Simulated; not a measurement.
A set of 12 reactions (ligand exchange), with CCSD(T)/CBS values in kJ/mol:

```json
{"reaction": "`[OH][Ge][O][SiH3]` + H–F → `[OH][Ge][F]` + `O[SiH3]`", "ΔE": "-14.9"}
{"reaction": "`[SiH3][O][Al]([SH])[Cl]` + `FC1NCO1` → `FC1OCN1[SiH3]` + `[OH][Al]([SH])[Cl]`", "ΔE": "58.7"}
{"reaction": "`N[Si](F)(F)Cl` + CH₃OH → `CO[Si](N)(F)F` + HCl", "ΔE": "-20.7"}
{"reaction": "`B[C]1([AlH2])CC1` + `NC(O)=S` → `NC(=S)[O][AlH2]` + `BC1CC1`", "ΔE": "-107.1"}
{"reaction": "`C[SiH2]F` + `BN` → `BN[SiH2]C` + H–F", "ΔE": "91.2"}
{"reaction": "`BN(C)C` + `[AlH2][SH]` → `B[S][AlH2]` + `CNC`", "ΔE": "81.5"}
{"reaction": "`C[SiH2][B](C)[AlH2]` + `O[SiH2][AlH2]` → `[AlH2][O][SiH2][AlH2]` + `CB[SiH2]C`", "ΔE": "-187.5"}
{"reaction": "`[SiH3]C([SiH3])I` + `NBO` → `NBO[SiH3]` + `[SiH3]CI`", "ΔE": "-80.3"}
{"reaction": "`C[SiH2][Ga]([F])[Cl]` + `N[PH][AlH2]` → `C[SiH2]N[PH][AlH2]` + `[F][GaH][Cl]`", "ΔE": "-26.4"}
{"reaction": "`NB(F)[SiH3]` + `[OH][Al]([OH])[SH]` → `[OH][Al]([SH])[O][SiH3]` + `NBF`", "ΔE": "-133.4"}
{"reaction": "`[NH2][AlH2]` + `O[Si](O)(O)O` → `O[Si](O)(O)[O][AlH2]` + NH₃", "ΔE": "-64.1"}
{"reaction": "`FC(I)[SiH2]Cl` + `CO[SiH](F)S` → `CO[SiH](F)S[SiH2]Cl` + `FCI`", "ΔE": "-81.6"}
```

Gas-phase electronic energies from the program, PBE0-D4/def2-TZVP geometries. CBS: MP2 limit from def2 TZ/QZ plus the TZ coupled-cluster correction, frozen cores. This one scheme is used for every species. Functionals use def2-TZVPP. B3LYP here is the variant with VWN-RPA as its local correlation; programs differ in this. Elements past krypton have def2 core potentials. For Ga, Ge, I outer-core shells are correlated without core-valence functions, which leaves a few kJ/mol of doubt a bond. Scalar relativity is left out up to krypton. One conformer a species, not always the lowest.

**Question.** Give the mean, mean absolute and largest difference (level minus CCSD(T)/CBS, kJ/mol) for: PBE-D4, PBE0-D4, B3LYP-D4, ωB97X-V, ωB97M-V, PBE, r2SCAN, PBE0, B3LYP, MP2/def2-TZVPP, HF/def2-QZVPP, MP2/def2-QZVPP, SCS-MP2/def2-QZVPP, MP2/CBS(def2). (Estimate.)

**Answer.** Computed: 
```json
{"level": "PBE-D4", "mean": "6.8", "mean absolute": "10.5", "largest": "25.2"}
{"level": "PBE0-D4", "mean": "3.8", "mean absolute": "6.9", "largest": "15.1"}
{"level": "B3LYP-D4", "mean": "-1.3", "mean absolute": "3.4", "largest": "-7.8"}
{"level": "ωB97X-V", "mean": "-0.2", "mean absolute": "2.8", "largest": "-11.5"}
{"level": "ωB97M-V", "mean": "-0.2", "mean absolute": "2.8", "largest": "-10.5"}
{"level": "PBE", "mean": "7.1", "mean absolute": "11.1", "largest": "25.4"}
{"level": "r2SCAN", "mean": "1.0", "mean absolute": "4.4", "largest": "-11.3"}
{"level": "PBE0", "mean": "4.1", "mean absolute": "7.4", "largest": "14.6"}
{"level": "B3LYP", "mean": "-1.0", "mean absolute": "6.9", "largest": "16.4"}
{"level": "MP2/def2-TZVPP", "mean": "-2.1", "mean absolute": "3.3", "largest": "-9.4"}
{"level": "HF/def2-QZVPP", "mean": "-10.7", "mean absolute": "17.4", "largest": "-33.6"}
{"level": "MP2/def2-QZVPP", "mean": "-2.2", "mean absolute": "3.5", "largest": "-9.6"}
{"level": "SCS-MP2/def2-QZVPP", "mean": "-3.6", "mean absolute": "4.6", "largest": "-12.5"}
{"level": "MP2/CBS(def2)", "mean": "-1.8", "mean absolute": "3.7", "largest": "-8.6"}
```

The largest T1 diagnostic in the set is 0.017, for `NC(=S)[O][AlH2]` (customary mark 0.02).

CCSD(T)/CBS is a level of theory with its own doubt, and the functionals carry their triple-zeta basis error, so these figures describe this set and don't rank the functionals.

Wall times of runs on species here (2 to 15 atoms): PBE-D4/def2-TZVPP single point (47 runs), 0.2 to 7 s each on 2 to 4 threads, plus one NVIDIA H100 GPU for one of the runs; B3LYP-D4/def2-TZVPP single point (47 runs), 0.25 s to 2.3 min each on 2 to 4 threads, plus one NVIDIA H100 GPU for one of the runs; B97M-V/def2-TZVPP single point (40 runs), 0.45 to 20 s each on 2 to 4 threads; MP2/def2-QZVPP single point (34 runs), 3.4 to 64 s each on 2 to 4 threads, plus one NVIDIA H100 GPU for 2 of the runs; PBE0-D4/def2-TZVP relaxation (47 runs), 0.65 s to 3.8 min each on 2 to 4 threads, plus one NVIDIA H100 GPU for 2 of the runs; PBE0-D4/def2-TZVP vibrational analysis (38 runs), 1.2 s to 6 min each on 2 to 4 threads, plus one NVIDIA H100 GPU for one of the runs. They ran on various AMD EPYC, Arm Neoverse and Intel Xeon processors (where recorded). Some hosts and some GPUs were shared with other jobs. The program was a development build.
